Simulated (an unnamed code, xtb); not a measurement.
One start relaxed at several levels (xtb for GFN2-xTB, else the unnamed code in def2-TZVP; correlated levels with the program's default frozen cores; the unnamed code runs restricted): Al(Me)2(OH) (intended: SMILES [CH3][Al]([CH3])[OH]), positions of Al1 and C2 exchanged.

```xyz
11

Al     1.4570    -0.9919     0.5700
C      0.1265     0.3545    -0.0743
H      2.1713    -1.2563    -0.2140
H      0.9990    -1.9213     0.9145
H      2.0497    -0.5932     1.3986
C     -1.8186    -0.0094    -0.3551
H     -2.1082     0.1653    -1.3943
H     -2.4326     0.6641     0.2485
H     -2.1133    -1.0286    -0.1036
O      0.6661     1.8768    -0.3990
H      1.0032     2.7399    -0.5914
```
Charge 0, spin multiplicity 1.

MP2 started from a stationary point reached with PBE0/def2-TZVP. Bonds are judged by distance (1.2 times the sum of covalent radii, 1.32 for bridging hydrogen, 1.5 where pieces are held stiffly; atoms across a flat four-ring of two O, N, S or halogen bridges, and doubly bridged s-block atoms, are not joined).

```json
[
 {"level": "GFN2-xTB", "first stationary point": "minimum", "lowering from it (kcal/mol)": "0.0", "final structure": "lost Al–C, C–H, C–H; formed Al–H, Al–H, C–C, C–O (bonds: 1 Al–C, 2 Al–H, 1 Al–O, 1 C–C, 4 C–H, 1 C–O, 1 H–O)", "point group": "C1", "Al–C bonds (Å)": "2.011", "C–C bonds (Å)": "1.516", "C–O bonds (Å)": "1.528", "lowest mode (cm⁻¹)": "118", "rough cost (core-s, shared machine)": "-"},
 {"level": "PBE", "first stationary point": "minimum", "lowering from it (kcal/mol)": "0.0", "final structure": "lost Al–C, Al–O, C–H, C–H …; formed Al–H, Al–H, Al–H, C–C … (bonds: 1 Al–C, 3 Al–H, 1 C–C, 3 C–H, 1 C–O, 1 H–O)", "point group": "Cs", "Al–C bonds (Å)": "2.083", "C–C bonds (Å)": "1.478", "C–O bonds (Å)": "1.292", "lowest mode (cm⁻¹)": "109", "rough cost (core-s, shared machine)": "400"},
 {"level": "PBE0", "first stationary point": "minimum", "lowering from it (kcal/mol)": "0.0", "final structure": "lost Al–C, Al–O, C–H, C–H …; formed Al–H, Al–H, Al–H, C–C … (bonds: 1 Al–C, 3 Al–H, 1 C–C, 3 C–H, 1 C–O, 1 H–O)", "point group": "Cs", "Al–C bonds (Å)": "2.084", "C–C bonds (Å)": "1.470", "C–O bonds (Å)": "1.279", "lowest mode (cm⁻¹)": "106", "rough cost (core-s, shared machine)": "700"},
 {"level": "MP2", "first stationary point": "minimum", "lowering from it (kcal/mol)": "0.0", "final structure": "?", "point group": "Cs", "Al–C bonds (Å)": "?", "C–C bonds (Å)": "?", "C–O bonds (Å)": "?", "lowest mode (cm⁻¹)": "?", "rough cost (core-s, shared machine)": "1000 (from a pre-relaxed start)"}
]
```

### Question
Estimate the withheld MP2 entries.

### Answer

- MP2, final structure: C[C+](O)[AlH3-]
- MP2, Al–C bonds (Å): 2.103
- MP2, C–C bonds (Å): 1.476
- MP2, C–O bonds (Å): 1.284
- MP2, lowest mode (cm⁻¹): 113

GFN2-xTB: Another start of this set ends 28.2 kcal/mol lower at this level (the intended structure, SMILES [CH3][Al]([CH3])[OH]; C2v).
PBE: Another start of this set ends 87.0 kcal/mol lower at this level (the intended structure, SMILES [CH3][Al]([CH3])[OH]; C1).
PBE0: Another start of this set ends 90.6 kcal/mol lower at this level (the intended structure, SMILES [CH3][Al]([CH3])[OH]; C1).
MP2: Another start of this set ends 99.1 kcal/mol lower at this level (the intended structure, SMILES [CH3][Al]([CH3])[OH]; C1).
